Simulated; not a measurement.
Species: Bh+. Configuration: [Rn] 5f14 6d3.5 7s2 6f0.5 (fractional occupations, a model configuration).

Calculated with a radial shooting solver on a logarithmic mesh with Libxc functionals: scalar-relativistic Kohn-Sham, r2SCAN, spin-unpolarised, spherical densities, finite nucleus; meta-GGA in the generalised Kohn-Sham scheme; Fermi nuclear charge, rms radius 5.97 fm (estimated from 0.836 A^(1/3) + 0.57 fm).

Energy parts (eV):
| part | energy |
|---|---|
| total | -1128849.23 |
| kinetic | 1439894.13 |
| electron-nucleus | -2958592.63 |
| Hartree | 406841.68 |
| exchange-correlation | -16992.40 |

Orbitals (lengths in bohr, moments of r in powers of bohr):
| orbital | occ. | eigenvalue (eV) | <r^4> |
|---|---|---|---|
| 1s | 2 | -170050.9 | 8.311e-08 |
| 2s | 2 | -33907.99 | 0.00001044 |
| 2p | 6 | -26279.08 | 0.00001161 |
| 3s | 2 | -8993.016 | 0.0003685 |
| 3p | 6 | -6937.464 | 0.0005120 |
| 3d | 10 | -5560.734 | 0.0004085 |
| 4s | 2 | -2514.924 | 0.006953 |
| 4p | 6 | -1846.946 | 0.01072 |
| 4d | 10 | -1319.945 | 0.01310 |
| 4f | 14 | -812.7212 | 0.01242 |
| 5s | 2 | -628.0388 | 0.1069 |
| 5p | 6 | -410.7545 | 0.1881 |
| 5d | 10 | -223.2874 | 0.3384 |
| 5f | 14 | -50.6998 | 1.181 |
| 6s | 2 | -112.9386 | 2.188 |
| 6p | 6 | -58.3452 | 5.730 |
| 6d | 3.5 | -16.4568 | 34.90 |
| 6f | 0.5 | -1.9322 | 21950 |
| 7s | 2 | -17.9377 | 85.11 |

The highest occupied level is 6f at -1.932 eV. The density falls to 0.001 e/bohr^3 at r = 4.26 bohr. Summed over all electrons, <r^2> = 129.0 bohr^2, which gives a Langevin (diamagnetic) susceptibility term of -102 x 10^-6 cm^3/mol.

Timing: the run behind this took 0.25 s of wall time on one thread (processor not recorded).
